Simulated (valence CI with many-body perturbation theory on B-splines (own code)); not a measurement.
## Bh LXXV: E2, M1 decay

Level of theory: valence CI with perturbative core correlation (CI+MBPT): five valence electrons over a frozen Dirac-Fock core [Ar] 3d10, radial functions for each j: 11 s, 11 p, 10 d, 8 f, 5 g, 2 h, with the one-electron correlation potential Σ1, the two-electron term Σ2, the three-electron term Σ3, Breit, model QED; selected CI, second order for the rest, scaled by the run's own slope (own B-spline code, finite nucleus).

No measured spectrum was set against this ion. As an estimate, large intervals hold to a few tenths of a per cent, small ones and those within an open d or f shell to about a per cent. Among the levels kept, up to 2200 cm⁻¹ of a level comes from second order outside the variational space, and about a tenth of that is noise between levels of different J, which matters for small intervals.

Lines 1 to 18 of 18 in falling wavelength, among levels below 15869 × 10³ cm⁻¹, chosen from the decays that carry over 1 % of a level's rate. Wavelengths and rates use the calculated energies. Electric multipoles are in the length gauge, E1 and E2 with the static RPA response of the core. S is in atomic units (e²a₀⁴ for E2 and M2, e²a₀⁶ for E3), for M1 in squared Bohr magnetons. Weak lines are less certain than strong ones. Lines between different terms over intervals too small for the method are left out, as are lines whose strength nearly cancels.

Levels are named by their leading jj configuration (3d3/2^4 stands for four electrons in 3d with j = 3/2), which in mixed levels can hold well under half, so a name can repeat and another be missing. Letters in brackets count levels of one name in rising energy.

```csv
λ vac (nm),Upper,Lower,Type,A (s⁻¹),S (a.u.)
9.120,(4s^2 4p1/2 4p3/2 4d5/2) J=9/2,(4s^2 4p1/2 4p3/2 4d3/2) J=7/2,M1,1.44e+07,4.04e+00
1.776,(4s^2 4p1/2 4p3/2 4d5/2) J=7/2 [a],(4s^2 4p1/2^2 4d5/2) J=5/2,M1,1.76e+09,2.93e+00
1.752,(4s^2 4p1/2 4p3/2 4d5/2) J=9/2,(4s^2 4p1/2^2 4d5/2) J=5/2,E2,3.75e+08,5.53e-03
1.746,(4s^2 4p3/2^2 4d5/2) J=7/2,(4s^2 4p1/2 4p3/2 4d5/2) J=5/2 [a],M1,1.39e+09,2.20e+00
1.743,(4s^2 4p1/2 4p3/2 4d3/2) J=5/2 [a],(4s^2 4p1/2^2 4d3/2) J=3/2,M1,9.51e+08,1.12e+00
1.739,(4s^2 4p1/2 4p3/2 4d3/2) J=1/2 [a],(4s^2 4p1/2^2 4d3/2) J=3/2,M1,1.93e+09,7.51e-01
1.737,(4s^2 4p1/2 4p3/2^2) J=3/2,(4s^2 4p1/2^2 4p3/2) J=3/2,M1,3.03e+09,2.36e+00
1.737,(4s^2 4p1/2 4p3/2^2) J=3/2,(4s^2 4p1/2^2 4p3/2) J=3/2,E2,2.05e+08,1.16e-03
1.728,(4s^2 4p3/2^2 4d5/2) J=9/2,(4s^2 4p1/2 4p3/2 4d5/2) J=9/2,M1,1.23e+09,2.35e+00
1.721,(4s^2 4p1/2 4p3/2 4d3/2) J=7/2,(4s^2 4p1/2^2 4d3/2) J=3/2,E2,4.30e+08,4.63e-03
1.690,(4s^2 4p1/2 4p3/2^2) J=1/2,(4s^2 4p1/2^2 4p3/2) J=3/2,M1,1.60e+09,5.73e-01
1.690,(4s^2 4p1/2 4p3/2^2) J=1/2,(4s^2 4p1/2^2 4p3/2) J=3/2,E2,5.62e+08,1.38e-03
1.044,(4s 4p1/2^2 4p3/2 4d3/2) J=5/2 [a],(4s^2 4p1/2^2 4p3/2) J=3/2,E2,2.67e+09,1.78e-03
1.042,(4s 4p1/2^2 4d3/2^2) J=3/2,(4s^2 4p1/2^2 4d3/2) J=3/2,E2,2.46e+09,1.08e-03
1.036,(4s 4p1/2^2 4p3/2 4d3/2) J=7/2,(4s^2 4p1/2^2 4p3/2) J=3/2,E2,4.92e+09,4.20e-03
1.034,(4s 4p1/2^2 4d3/2^2) J=5/2,(4s^2 4p1/2^2 4d3/2) J=3/2,E2,9.43e+09,5.97e-03
1.023,(4s 4p1/2^2 4d3/2^2) J=1/2,(4s^2 4p1/2^2 4d3/2) J=3/2,E2,6.89e+09,1.38e-03
0.8488,(4s^2 4p1/2 4p3/2 4f5/2) J=1/2,(4s^2 4p1/2^2 4p3/2) J=3/2,E2,1.79e+10,1.40e-03
```

The run behind this took 3.5 min of wall time on one thread of Intel Xeon 6975P-C (Granite Rapids). The host was shared with other jobs, which can slow a run.
